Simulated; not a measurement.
Someone proposes this structure and relaxes it. MnF2 (intended: SMILES [F][Mn][F]), positions of Mn1 and F3 exchanged.

```xyz
3

Mn     0.1677    -1.2753     1.1171
F     -0.2297     1.2720    -1.1093
F      0.0620     0.0033    -0.0077
```
Charge 0, spin multiplicity 6.

Calculation: PBE-D3(BJ)/def2-TZVP, unrestricted.

After 5 energy evaluations the energy has fallen by 14.0 kcal/mol and it ends as a complex of FMn + F (closest contact F2···F3 2.2 Å). The end point (C∞v): very flat minimum (lowest mode 19 cm⁻¹).

Final geometry:
```xyz
3

Mn     0.2195    -1.4322     1.2521
F     -0.2508     1.5335    -1.3394
F      0.0313    -0.1014     0.0874
```

Another start of this set ends 116.8 kcal/mol lower at this level (the intended structure, SMILES [F][Mn][F]; D∞h). <S²> is 9.39 against 8.75 for a pure state, so the energy is that of a mixture of spin states. The multiplicity was held at 6; other spin states were not compared, and one may lie lower. Which piece holds the spin is not read from the run. Distances between the pieces and their soft modes are only loosely converged. Bonds are judged by distance (1.2 times the sum of covalent radii, 1.32 for bridging hydrogen, 1.5 where pieces are held stiffly; atoms across a flat four-ring of two O, N, S or halogen bridges, and doubly bridged s-block atoms, are not joined).
